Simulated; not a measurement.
Question: Sg2+, configuration [Rn] 5f14 6d3 7s1 (the NIST ground configuration). All-electron calculation, scalar-relativistic Kohn-Sham, PBE, spin-polarised, spherical densities, point nucleus; open shells are filled with parallel spins first (spin-orbit coupling, left out, can overturn this in heavy ions). Program: a radial shooting solver on a logarithmic mesh with Libxc functionals. Some entries of the table are withheld. Estimate them.

orbital  occ.  eigenvalue (hartree)  <1/r> (bohr^-1)
1s up       1             -6120.711            165.8
1s down     1             -6120.710            165.8
2s up       1             -1213.823            39.04
2s down     1             -1213.820            39.04
2p up       3             -941.3696            29.09
2p down     3             -941.3670            29.09
3s up       1             -320.3427            14.05
3s down     1             -320.3418            14.05
3p up       3             -247.1249            11.35
3p down     3             -247.1240            11.35
3d up       5             -198.3240            10.31
3d down     5             -198.3222            10.31
4s up       1             -88.85774            6.147
4s down     1             -88.85542            6.147
4p up       3             -65.15779            5.114
4p down     3             -65.15562            5.114
4d up       5             -46.55956            4.596
4d down     5             -46.55697            4.596
4f up       7             -28.50169            4.249
4f down     7             -28.49930            4.249
5s up       1             -22.05631            2.878
5s down     1             -22.05096            2.878
5p up       3             -14.33127            2.389
5p down     3             -14.32669            2.388
5d up       5              -7.76349            2.022
5d down     5              -7.75875            2.023
6s up       1              -4.02796            1.247
6s down     1              -3.99972            1.255
6p up       3              -2.16265           0.9484
6p down     3              -2.10313           0.9607
5f up       7                   (1)            1.518
5f down     7                   (2)            1.526
7s up       1                   (3)           0.4811
6d up       3              -0.77640           0.6158
7s down     0                   (4)           0.4764
6d down     0              -0.68026           0.6234

Answer: 
(1) 5f up eigenvalue (hartree): -1.75862
(2) 5f down eigenvalue (hartree): -1.74368
(3) 7s up eigenvalue (hartree): -0.83852
(4) 7s down eigenvalue (hartree): -0.73828

Timing: the calculation behind this took 0.44 s of wall time on one thread (processor not recorded).
